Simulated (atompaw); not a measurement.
Varying the PAW (atompaw) potential for At (Z = 85)

Base potential:

```json
{
 "Element": "At (Z = 85)",
 "Generator": "atompaw 4.2.0.5",
 "Type": "PAW",
 "Functional": "PBE",
 "Relativity": "scalar-relativistic",
 "Frozen core": "[Kr] 4d10 4f14",
 "Valence charge": "25",
 "Reference configuration": "5s2 5p6 5d10 6s2 6p5",
 "Partial waves": "5s (bound): rc 1.30 bohr; 6s (bound): rc 1.75 bohr; 5p (bound): rc 1.60 bohr; 6p (bound): rc 1.75 bohr; 5d (bound): rc 1.35 bohr; 5d channel at -2.2 Ry: rc 1.35 bohr",
 "Local potential": "troulliermartins scheme with l = 3 at 0 Ry, radius 1.25 bohr",
 "Core correction": "smooth core density matched at 1.60 bohr",
 "Augmentation charge": "besselshape compensation charge, radius 1.70 bohr; PAW radius 1.75 bohr; waves and projectors: custom polynom2 7 10 vanderbiltortho"
}
```

Cutoffs, loose and tight: the cutoffs (Ry, on a coarse ladder) from which the occupation-weighted sum of valence levels, in a spherical-Bessel basis at the reference potential, stays within 10 and 1 mRy of its value at 400 Ry. They see the waves, projectors and local potential, not the compensation charge or the core. A dash means not determined.

A true bound ghost makes a file unfit for plane-wave use even where its test errors are small: the radial tests pick states by their node count and pass the ghost by.

Cutoffs are not given where the Bessel-basis levels miss the radial ones by over 6 mRy, ghosts where they miss by over 20 mRy; a channel whose overlap is not positive is not tested.

| change | outcome | cutoff, loose | cutoff, tight | bound ghosts |
| --- | --- | --- | --- | --- |
| base | generated | over 300 Ry | over 300 Ry | none |
| wave 6p (bound): rc 1.75 bohr becomes 6p (bound): rc 1.00 bohr | generated | over 300 Ry | over 300 Ry | p |
| wave 6p (bound): rc 1.75 bohr becomes 6p (bound): rc 1.08 bohr | generated | over 300 Ry | over 300 Ry | p |
| wave 6p (bound): rc 1.75 bohr becomes 6p (bound): rc 1.18 bohr | generated | over 300 Ry | over 300 Ry | p |
| wave 6p (bound): rc 1.75 bohr becomes 6p (bound): rc 1.26 bohr | generated | over 300 Ry | over 300 Ry | p |
| wave 6p (bound): rc 1.75 bohr becomes 6p (bound): rc 1.34 bohr | generated | over 300 Ry | over 300 Ry | none |
| wave 6p (bound): rc 1.75 bohr becomes 6p (bound): rc 1.44 bohr | generated | over 300 Ry | over 300 Ry | none |
| wave 6p (bound): rc 1.75 bohr becomes 6p (bound): rc 1.54 bohr | generated | over 300 Ry | over 300 Ry | none |
| wave 6p (bound): rc 1.75 bohr becomes 6p (bound): rc 1.62 bohr | generated | over 300 Ry | over 300 Ry | none |
| wave 6p (bound): rc 1.75 bohr becomes 6p (bound): rc 1.70 bohr | generated | over 300 Ry | over 300 Ry | none |

Task: What comes out with this change to the base: wave 6p (bound): rc 1.75 bohr becomes 6p (bound): rc 0.90 bohr?

Result: outcome: generated; bound ghosts: not determined.

Run times: 10 timed runs behind this took 9.3 to 9.8 s of wall time each (median 9.6 s), on one thread (processor not recorded).
